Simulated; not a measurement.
A structure relaxed at PBE-D4/def2-SVP, charge 0, singlet:

```xyz
26

Mo    0.075   -0.128    0.012
C    -1.443    1.511   -1.105
C    -1.129    0.379   -1.938
C     0.279    0.450   -2.211
C     0.846    1.534   -1.460
C    -0.251    2.206   -0.815
H    -2.439    1.755   -0.719
H    -1.852   -0.308   -2.392
H     0.841   -0.249   -2.841
H     1.888    1.874   -1.483
H    -0.161    3.084   -0.165
C    -0.444    1.252    2.126
C     0.641    0.306    2.254
C     0.062   -1.002    2.121
C    -1.321   -0.861    1.758
C    -1.623    0.551    1.828
H    -0.342    2.342    2.185
H     1.663    0.540    2.573
H     0.601   -1.949    2.217
H    -2.052   -1.668    1.637
H    -2.601    0.999    1.616
N     1.014   -1.517   -0.463
C     1.772   -2.551   -1.053
H     1.966   -2.352   -2.138
H     2.764   -2.666   -0.557
H     1.247   -3.532   -0.987
```

(1) Give its formula, name or SMILES and point group.

(2) Summarise the bond lengths by kind (pairs closer than 1.2 times the sum of covalent radii, bridged metal pairs left out).

Answers

(1) MoCp2(NMe) (C11H13MoN). Point group Cs (tolerance 0.1 Å).

(2) 10 × C–C 1.40 to 1.45 Å; 10 × C–Mo 2.28 to 2.58 Å; 1 × C–N 1.41 Å; 1 × Mo–N 1.74 Å; 13 × C–H 1.09 to 1.12 Å. The metal has 11 neighbours: C 2.50 Å, C 2.35 Å, C 2.31 Å, C 2.35 Å, C 2.50 Å, C 2.58 Å, C 2.35 Å, C 2.28 Å, C 2.35 Å, C 2.58 Å, N 1.74 Å.

In the def2 sets Mo takes a core potential; there is no spin–orbit coupling. The restricted singlet is unstable towards broken spin symmetry in Hartree–Fock (as tested in another run); at PBE-D4/def2-SVP this wasn't settled.

The PBE-D4/def2-SVP relaxation behind this (26 atoms in its input) took 53 s of wall time on 6 threads of Arm Neoverse V2. Launch command: `dft run in.yaml --threads 6 --pin off --events-out ev --progress --plain --max-ram 7833MiB`. The host was shared with other jobs. The program was a development build.
